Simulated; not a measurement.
Values are calculated unless marked as measured or tabulated.
Species: Hs+. Configuration: [Rn] 5f12 6d6 7s2 7p1 (not the ground configuration).

Level of theory: Dirac Kohn-Sham, PBEsol, spin-unpolarised, spherical densities, finite nucleus; open shells are shared between the two j in proportion to 2j + 1; Fermi nuclear charge, rms radius 5.97 fm (estimated from 0.836 A^(1/3) + 0.57 fm) (a radial shooting solver on a logarithmic mesh with Libxc functionals).

Energy parts (Ry):
part                        energy
total                  -85695.3026
kinetic                117641.2427
electron-nucleus      -232801.9199
Hartree                 30748.1069
exchange-correlation    -1282.7324

Orbitals (lengths in bohr, moments of r in powers of bohr; r(max) is where P^2 peaks):
orbital      occ.  eigenvalue (Ry)    r(max)       <r^4>      <r>   <1/r>
1s1/2           2        -12748.29  0.005813   7.880e-08  0.01052   169.8
2s1/2           2        -2546.161   0.03716   9.701e-06  0.04320   44.89
2p1/2           2        -2476.626   0.02482   5.160e-06  0.03387   45.28
2p3/2           4        -1827.859   0.03612  0.00001386  0.04655   27.52
3s1/2           2        -676.3269    0.1064   0.0003473   0.1139   15.88
3p1/2           2        -642.6758   0.09711   0.0002826   0.1056   15.89
3p3/2           4        -487.1605    0.1191   0.0005763   0.1282   11.16
3d3/2           4        -434.2721   0.09032   0.0003496   0.1095   11.06
3d5/2           6        -406.4789   0.09580   0.0004209   0.1158   10.30
4s1/2           2        -190.2543    0.2356    0.006585   0.2447   6.783
4p1/2           2        -174.0127    0.2300    0.006396   0.2405   6.699
4p3/2           4        -130.3546    0.2706     0.01186   0.2823   5.085
4d3/2           4        -104.9427    0.2567     0.01140   0.2741   4.918
4d5/2           6        -97.62045    0.2674     0.01329   0.2855   4.647
4f5/2           6        -64.19597    0.2198     0.01126   0.2654   4.428
4f7/2           8        -62.07476    0.2243     0.01210   0.2707   4.327
5s1/2           2        -48.75396    0.4718     0.09836   0.4875   3.125
5p1/2           2        -41.65321    0.4775      0.1089   0.4971   3.021
5p3/2           4        -29.46981    0.5550      0.2016   0.5804   2.397
5d3/2           4        -19.07654    0.5771      0.2764   0.6187   2.192
5d5/2           6        -17.30171    0.5997      0.3254   0.6444   2.082
5f5/2     5.14286         -5.22313    0.6578      0.8123   0.7698   1.692
5f7/2     6.85714         -4.87249    0.6707      0.8960   0.7877   1.650
6s1/2           2         -9.28362    0.9458       1.806    1.009   1.379
6p1/2           2         -6.81884    0.9984       2.479    1.084   1.269
6p3/2           4         -4.36760     1.188       5.370    1.309   1.001
6d3/2         2.4         -1.55625     1.440       18.63    1.716  0.7532
6d5/2         3.6         -1.35370     1.519       24.31    1.827  0.7037
7s1/2           2         -1.36681     2.170       66.30    2.447  0.5241
7p1/2    0.333333         -0.84332     2.520       143.5    2.926  0.4336
7p3/2    0.666667         -0.58571     3.143       351.6    3.659  0.3405

The highest occupied level is 7p3/2 at -7.969 eV. Summed over all electrons, <r^2> = 79.87 bohr^2, which gives a Langevin (diamagnetic) susceptibility term of -63.3 x 10^-6 cm^3/mol. The electron density at the nucleus is 2.456e+07 e/bohr^3.

Time and hardware: the calculation behind this took 0.28 s on one thread (processor not recorded).
